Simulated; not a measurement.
Q: Isoelectronic series with 58 electrons, each ion in its NIST ground configuration. Calculated with a radial shooting solver on a logarithmic mesh with Libxc functionals: scalar-relativistic Kohn-Sham, PBE, spin-polarised, spherical densities, point nucleus; open shells are filled with parallel spins first (spin-orbit coupling, left out, can overturn this in heavy ions). Total energies (hartree) and mean radii <r> (bohr) (* marks an orbital that is empty in some or all of the ions):

| ion | configuration | E (hartree) | 4f down* | 5d up* | 4f up |
|---|---|---|---|---|---|
| Ce | [Xe] 4f1 5d1 6s2 | -8860.4696 | 1.107 | 2.908 | 1.104 |
| Nd2+ | [Xe] 4f4 | -9623.4693 | 1.128 | 2.577 | 1.068 |
| Sm4+ | [Xe] 4f4 | -10424.2886 | 0.8570 | 1.986 | 0.8402 |
| Gd6+ | [Kr] 4d10 4f6 5s2 5p4 | -11262.5077 | 0.7808 | 1.727 | 0.7729 |
| Er10+ | [Kr] 4d10 4f10 5s2 | -13056.7236 | 0.6773 | 1.441 | 0.6718 |
| Yb12+ | [Kr] 4d10 4f10 5s2 | -14014.4431 | 0.6125 | 1.304 | 0.6084 |
| Hf14+ | [Kr] 4d10 4f11 5s1 | -15011.8640 | 0.5691 | 1.204 | 0.5688 |
| W16+ | [Kr] 4d10 4f11 5s1 | -16051.2889 | 0.5268 | 1.112 | 0.5264 |
| Os18+ | [Kr] 4d10 4f12 | -17132.6672 | 0.4981 | 1.042 | 0.4971 |
| Pt20+ | [Kr] 4d10 4f12 | -18256.9910 | 0.4670 | 0.9742 | 0.4661 |
| Hg22+ | [Kr] 4d10 4f12 | -19424.7848 | 0.4401 | 0.9149 | 0.4394 |
| Pb24+ | [Kr] 4d10 4f12 | -20636.9943 | 0.4166 | 0.8630 | 0.4159 |
| Po26+ | [Kr] 4d10 4f12 | -21894.6515 | 0.3957 | 0.8170 | 0.3951 |
| Rn28+ | [Kr] 4d10 4f12 | -23198.8834 | 0.3771 | 0.7759 | 0.3766 |
| Ra30+ | [Kr] 4d10 4f12 | -24550.9222 | 0.3603 | 0.7389 | 0.3598 |
| Th32+ | [Kr] 4d10 4f12 | -25952.1190 | 0.3450 | 0.7055 | 0.3446 |
| U34+ | [Kr] 4d10 4f12 | -27403.9590 | 0.3311 | 0.6751 | 0.3308 |
| Pu36+ | [Kr] 4d10 4f12 | -28908.0806 | 0.3184 | 0.6473 | 0.3180 |
| Cm38+ | [Kr] 4d10 4f12 | -30466.2990 | 0.3066 | 0.6217 | 0.3063 |
| Cf40+ | [Kr] 4d10 4f12 | -32080.6341 | 0.2958 | 0.5981 | 0.2955 |
| Fm42+ | [Kr] 4d10 4f12 | -33753.3458 | 0.2857 | 0.5763 | 0.2854 |
| No44+ | [Kr] 4d10 4f12 | -35486.9775 | 0.2763 | 0.5560 | 0.2761 |

Estimate the row of Dy8+ ([Kr] 4d10 4f8 5s2 5p2).

A: E (hartree) -12139.7351; 4f down* 0.7223; 5d up* 1.562; 4f up 0.7187.

Run times: 23 timed runs behind this took 0.26 to 0.31 s of wall time each (median 0.27 s), on one thread (processor not recorded).
